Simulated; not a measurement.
Ionisation ladder of protactinium, from Pa66+ to Pa87+. Each ion is in the ground configuration listed by NIST, and IE = E(next ion) - E(this ion). Method: scalar-relativistic Kohn-Sham, BLYP, spin-polarised, spherical densities, finite nucleus; open shells are filled with parallel spins first (spin-orbit coupling, left out, can overturn this in heavy ions); Fermi nuclear charge, rms radius 5.6995 fm; computed with a radial shooting solver on a logarithmic mesh with Libxc functionals.

species  configuration  IE, Delta-SCF (eV)  <r> HOMO (bohr)  IE, NIST (eV)    kind  error (eV)
Pa66+         [Ar] 3d7              7761.2            0.133           7690  theory       +71.2
Pa67+         [Ar] 3d6              7930.2            0.132           7870  theory       +60.2
Pa68+         [Ar] 3d5              8147.9            0.131           8040  theory      +107.9
Pa69+         [Ar] 3d4              8322.9            0.131           8410  theory       -87.1
Pa70+         [Ar] 3d3              8498.8            0.130           8590  theory       -91.2
Pa71+         [Ar] 3d2              8675.3            0.129           8780  theory      -104.7
Pa72+         [Ar] 3d1              8852.2            0.128           8960  theory      -107.8
Pa73+             [Ar]              9730.3            0.143           9460  theory      +270.3
Pa74+     [Ne] 3s2 3p5              9886.4            0.143           9620  theory      +266.4
Pa75+     [Ne] 3s2 3p4             10040.2            0.142           9790  theory      +250.2
Pa76+     [Ne] 3s2 3p3             10242.6            0.142           9950  theory      +292.6
Pa77+     [Ne] 3s2 3p2             10402.1            0.141          11100  theory      -697.9
Pa78+     [Ne] 3s2 3p1             10558.8            0.140          11290  theory      -731.2
Pa79+         [Ne] 3s2             11703.1            0.139          11660  theory       +43.1
Pa80+         [Ne] 3s1             11879.9            0.139          11840  theory       +39.9
Pa81+             [Ne]               25652           0.0531          24660  theory      +991.7
Pa82+     [He] 2s2 2p5               26076           0.0529          25080  theory      +996.1
Pa83+     [He] 2s2 2p4               26493           0.0526          25540  theory      +952.7
Pa84+     [He] 2s2 2p3               27054           0.0523          25970  theory     +1083.6
Pa85+     [He] 2s2 2p2               27489           0.0520          30230  theory     -2741.2
Pa86+     [He] 2s2 2p1               27916           0.0518          30800  theory     -2884.4
Pa87+         [He] 2s2               31619           0.0563          31520  theory       +98.7

Reference values: NIST Atomic Spectra Database (exp. = measured, semi-emp. = semi-empirical, theory = theoretical value adopted there). The ionisation energy per charge of the ion left behind rises most, in proportion, at Pa81+ ([Ne]), from 146.67 to 312.83 eV. Open shells are spherical and high-spin; term and fine-structure splittings are not resolved. Spin-orbit splitting is averaged out at the scalar-relativistic level.

Timing: 23 timed runs behind this took 0.04 to 0.12 s of wall time each (median 0.1 s), on one thread (processor not recorded).
